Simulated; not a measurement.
A CCSD(T) single point on `CC1=CC(C)=[O+][Sn-]([Cl])[O]1`.

```yaml
crystal:
  periodic: [false, false, false]
  atoms:
    - {symbol: C, position_ang: [2.405422, -0.546286, -0.763533]}
    - {symbol: C, position_ang: [1.193780, -0.409137, 0.100356]}
    - {symbol: C, position_ang: [0.097931, 0.319503, -0.362964]}
    - {symbol: C, position_ang: [-1.067154, 0.584573, 0.357429]}
    - {symbol: C, position_ang: [-2.126943, 1.447098, -0.247733]}
    - {symbol: O, position_ang: [-1.327518, 0.156829, 1.527880]}
    - {symbol: Sn, position_ang: [-0.341206, -1.436190, 2.559492]}
    - {symbol: Cl, position_ang: [-1.228572, -3.060622, 1.023442]}
    - {symbol: O, position_ang: [1.274433, -0.985672, 1.232635]}
    - {symbol: H, position_ang: [2.535312, -1.602945, -1.012310]}
    - {symbol: H, position_ang: [3.287932, -0.238680, -0.198615]}
    - {symbol: H, position_ang: [2.332956, 0.034733, -1.681148]}
    - {symbol: H, position_ang: [0.175231, 0.750913, -1.350448]}
    - {symbol: H, position_ang: [-1.828101, 1.866206, -1.206834]}
    - {symbol: H, position_ang: [-3.029899, 0.845096, -0.380165]}
    - {symbol: H, position_ang: [-2.376704, 2.251980, 0.446815]}
basis:
  gaussian: {orbitals: def2-TZVPP}
correlation: {method: ccsd_t}
output: {orbitals: {seedname: orbitals}}
```

```sh
$ dft run in.yaml --threads 5 --pin off --events-out ev --progress --plain --max-ram 66560MiB --backend cuda --devices 0, --max-vram 37GiB
```

The program prints (abridged):

```
Functional definition: HF
2637 factors; integrals over basis functions are off by at most 9.3e-4 eV
mean field evaluation 1: about -27647.0935 eV, gradient 5.2e1 eV
mean field evaluation 2: about -27647.5592 eV, gradient 5.3e1 eV
mean field evaluation 4: about -27653.9446 eV, gradient 7.1e0 eV
mean field evaluation 8: about -27654.1014 eV, gradient 5.4e-1 eV
mean field -27654.10278101 eV, -1016.2695325779 hartree, gradient 2.6e-6 eV, S^2 0.000000; 0 other end points of the search recorded, 0 dependent functions left out
16 core orbitals not correlated: weight in the atoms' cores, before any rotation towards them, 1.000 or more for the frozen orbitals, at most 0.000 for the correlated occupied ones
reference -27654.10278101 eV, -1016.2695325779 hartree; 30, 30 occupied and 361, 361 virtual orbitals, 2637 factors
second order -48.09208721 eV of doubles, -0.00000000 eV of singles
cycle   1  -47.55542024 eV  change    5.4e-1 eV  update   1.8e-1
cycle   2  -48.78164370 eV  change    -1.2e0 eV  update   5.7e-2
cycle   3  -49.07301298 eV  change   -2.9e-1 eV  update   3.3e-2
cycle   4  -49.05525492 eV  change    1.8e-2 eV  update   1.1e-2
cycle   5  -49.03979137 eV  change    1.5e-2 eV  update   5.6e-3
cycle   6  -49.04276303 eV  change   -3.0e-3 eV  update   1.9e-3
cycle   7  -49.04295466 eV  change   -1.9e-4 eV  update   8.6e-4
cycle   8  -49.04256245 eV  change    3.9e-4 eV  update   3.0e-4
cycle   9  -49.04279328 eV  change   -2.3e-4 eV  update   1.5e-4
cycle  10  -49.04283567 eV  change   -4.2e-5 eV  update   6.5e-5
perturbative correction -2.16392280 eV, -0.0795226963 hartree
Total energy: -27705.30953948 eV, -1018.1513462426 hartree
```

Run time 35 s (5 threads of an AMD EPYC 7R13 on a shared host and a share of an NVIDIA H100 80 GB); peak host memory 0.89 GiB.

MP2 recovers 93.9 % of the CCSD(T) correlation energy and the triples give 4.2 %; T1 = 0.0167.
